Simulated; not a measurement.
A made-up structure of C$_{2}$H$_{3}$NSi, singlet:

Si1  (0.875, 0.272, 0.216)
C2  (-0.846, -0.270, -0.256)
C3  (-1.887, -0.680, -1.116)
N4  (-2.023, -0.524, 0.245)
H5  (1.779, -0.819, -0.216)
H6  (-2.200, -0.615, -2.127)
H7  (1.135, 1.515, -0.548)
(Å)

It is relaxed with PBE-D4/def2-SVP and then PBE0-D4/def2-TZVP. Atoms count as bonded within 1.22 times the sum of their covalent radii (H–H: 0.88 Å). The end point is not checked to be a true minimum.

Question: Does its bonding change? (Judge from chemistry; the calculation decides.)

Answer: The calculation gives: No: no bond forms or breaks.

Where it ends: The first stage lowers the energy by 2.10 eV in 15 steps. It ends as C₂H₃NSi ([SiH2]=C1C=N1):
```
7
angstrom
Si 0.7992 0.3625 0.0013
C -0.6738 -0.3664 -0.5275
C -1.9499 -0.4327 -1.0762
N -1.7338 -1.3287 -0.2088
H 1.7226 -0.5212 0.7430
H -2.7392 -0.1029 -1.7383
H 1.4076 1.2690 -0.9952
```

For scale, one of the runs: PBE0-D4/def2-TZVP relaxation, 148 basis functions, launched by `dft run in.yaml --threads 2 --pin off --events-out ev --progress --plain --max-ram 4352MiB`. The run took about 32 s on 2 CPU threads of an Arm Neoverse V1 (shared host).
